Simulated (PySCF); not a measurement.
C4H5 (SMILES C=[C]C=C), doublet, at a GFN2-xTB geometry. Base run: PySCF with PBE/6-31G.

The PySCF input:
```python
from pyscf import gto, scf, dft

mol = gto.Mole()
mol.atom = '''
    C     0.846922    1.666202   -0.087472
    C     0.098797    0.626242    0.042347
    C    -0.689093   -0.455535    0.180704
    C    -0.314503   -1.747230   -0.104834
    H     1.478742    2.032736    0.712299
    H     0.890577    2.241590   -1.004097
    H    -1.695126   -0.277397    0.547122
    H     0.671379   -1.971071   -0.469908
    H    -0.998312   -2.563934    0.030112
'''
mol.basis = '6-31g'
mol.charge = 0
mol.spin = 1
mol.verbose = 4
mol.build()

mf = dft.UKS(mol)
mf.xc = 'pbe'
mf.kernel()
```

The base run was repeated with changes; each row names its change, and settings that it needs were set with it.

```csv
change,E (Eh),HOMO (eV),dipole (D),<S^2>,core-seconds (rough),outcome
base,-155.07625,-3.99,0.15,0.764,8,converged
functional = bp86,-155.28542,-4.09,0.15,0.764,20,converged
functional = pbe; dispersion = d4,-155.08124,-3.99,0.15,0.764,7,converged
functional = b3lyp; dispersion = d4,-155.29954,-4.92,0.13,0.778,7,converged
functional = blyp; dispersion = d3zero,-155.21694,-3.77,0.15,0.763,6,converged
functional = revpbe,-155.25021,-3.97,0.14,0.766,8,converged
functional = b3lyp5,-155.18551,-4.83,0.13,0.778,10,converged
functional = m062x,-155.20381,-6.07,0.11,0.780,10,converged
functional = tpssh,-155.30346,-4.61,0.11,0.781,20,converged
functional = m06,-155.16049,-5.16,0.12,0.783,10,converged
functional = lc_wpbe,-155.16818,-7.92,0.10,0.819,20,converged
functional = b3lyp,-155.29155,-4.92,0.13,0.778,10,converged
functional = b97m_v,-,-,-,-,-,cut at the time limit
```

Absolute energies of different levels of theory aren't comparable as measures of quality.

Open shells are given as the SCF converged; they aren't shown to be the lowest states, and a large step between rows can be another state.
